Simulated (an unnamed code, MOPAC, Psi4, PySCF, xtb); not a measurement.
Two geometries of C₄H₉O₂S (cation, charge +1), SMILES O=S1(=[OH+])CCCC1, relaxed at B3LYP-D3(BJ)/def2-SVP with one dihedral held; other torsions can differ between them too.

Structure A

```
16

O     -2.2477     0.5807    -1.3011
S     -1.2507     0.3916    -0.2669
O     -1.6882     0.8990     1.1969
C      0.3599     1.2307    -0.4161
C      1.3824     0.0833    -0.4014
C      0.8071    -1.0660     0.4520
C     -0.6282    -1.2986    -0.0234
H     -2.6257     0.6871     1.3899
H      0.3053     1.8159    -1.3451
H      0.4179     1.9032     0.4519
H      1.5655    -0.2642    -1.4297
H      2.3395     0.4443    -0.0005
H      0.8122    -0.8024     1.5213
H      1.3938    -1.9884     0.3368
H     -1.3009    -1.8211     0.6710
H     -0.6942    -1.7540    -1.0249
```

Structure B

```
16

O     -2.2576     0.5750    -1.2779
S     -1.2558     0.3732    -0.2518
O     -1.6639     0.8788     1.2212
C      0.3440     1.2258    -0.4178
C      1.3812     0.0901    -0.3765
C      0.8087    -1.0671     0.4678
C     -0.6189    -1.3144    -0.0235
H     -2.4637     0.4294     1.5646
H      0.2839     1.7826    -1.3635
H      0.3954     1.9244     0.4295
H      1.5868    -0.2575    -1.4003
H      2.3265     0.4637     0.0402
H      0.7986    -0.8065     1.5377
H      1.4065    -1.9830     0.3571
H     -1.2887    -1.8605     0.6559
H     -0.6714    -1.7575    -1.0312
```

Which is lower in energy at the level the unnamed code with CCSD(T) on RHF/cc-pVDZ, frozen core // B3LYP-D3(BJ)/def2-SVP, and by how much?

A is lower, by 0.49 kcal/mol (dihedral O1–S2–O3–H8: 40° in A, 60° in B).

E(B) − E(A) in kcal/mol at the other levels, on the same two geometries: B3LYP/def2-TZVP // B3LYP-D3(BJ)/def2-SVP (Psi4) 0.57; B3LYP-D3(BJ)/def2-TZVP // B3LYP-D3(BJ)/def2-SVP (Psi4) 0.53; PBE/def2-TZVP // B3LYP-D3(BJ)/def2-SVP (Psi4) 0.44; PBE-D3(BJ)/def2-TZVP // B3LYP-D3(BJ)/def2-SVP (Psi4) 0.41; r2SCAN/def2-TZVP // B3LYP-D3(BJ)/def2-SVP (Psi4) 0.49; RHF/cc-pVDZ // B3LYP-D3(BJ)/def2-SVP (unnamed code) 0.96; MP2 on RHF/cc-pVDZ, frozen core // B3LYP-D3(BJ)/def2-SVP (unnamed code) 0.50; CCSD on RHF/cc-pVDZ, frozen core // B3LYP-D3(BJ)/def2-SVP (unnamed code) 0.56; AM1, restricted, heats of formation // B3LYP-D3(BJ)/def2-SVP (MOPAC) 1.16; PM7, restricted, heats of formation // B3LYP-D3(BJ)/def2-SVP (MOPAC) 0.87; GFN1-xTB // B3LYP-D3(BJ)/def2-SVP (xtb) 1.02; restricted B3LYP/6-31G*, spherical d, density fitting // B3LYP-D3(BJ)/def2-SVP (PySCF) 0.67; restricted Hartree-Fock/LANL2DZ, with its core potentials past Ne // B3LYP-D3(BJ)/def2-SVP (PySCF) 1.70; restricted Hartree-Fock/STO-3G // B3LYP-D3(BJ)/def2-SVP (PySCF) 1.87; restricted MP2 (frozen core)/3-21G // B3LYP-D3(BJ)/def2-SVP (PySCF) 0.74.
